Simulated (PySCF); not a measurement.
## How methods differ on the excitation energy of Po

Po [Xe] 4f14 5d10 6s2 6p4 (3P) → Po [Xe] 4f14 5d10 6s1 6p4 7s1 (5P), as a difference of total energies. Calculation: PySCF 2.14, in aug-cc-pwCVDZ-PP with ECP60MDF (6s5p4d1f, 48 functions); a scalar-relativistic core potential. Correlated levels: valence and next inner shell: nothing frozen outside the core potential. The calculations carry no spin-orbit coupling.

```
                                method  excitation energy (eV)
                                   UHF                  15.578
    MP2 (valence and next inner shell)                  15.934
SCS-MP2 (valence and next inner shell)                  15.865
   CCSD (valence and next inner shell)                  15.510
CCSD(T) (valence and next inner shell)                  14.905
```

Question: How much does correlation contribute at CCSD(T) (valence and next inner shell)?

Answer: 14.905 − (15.578) = -0.673 eV, measured against UHF.

Spin-orbit coupling is strong in these open shells (close to jj coupling). The scalar numbers leave it out and a first-order estimate fails, so it can dominate the gap to the real levels.

The upper state lies above the first ionisation limit, where it may autoionise and the basis confines it. A Rydberg-like electron needs more diffuse functions than a valence basis has.

The promoted electron is Rydberg-like, and one or two diffuse shells describe it only roughly, which tends to raise the upper state.

The coupled-cluster amplitudes are large for the upper state (T1 above 0.03 or a double amplitude above 0.15), so a single reference is strained.
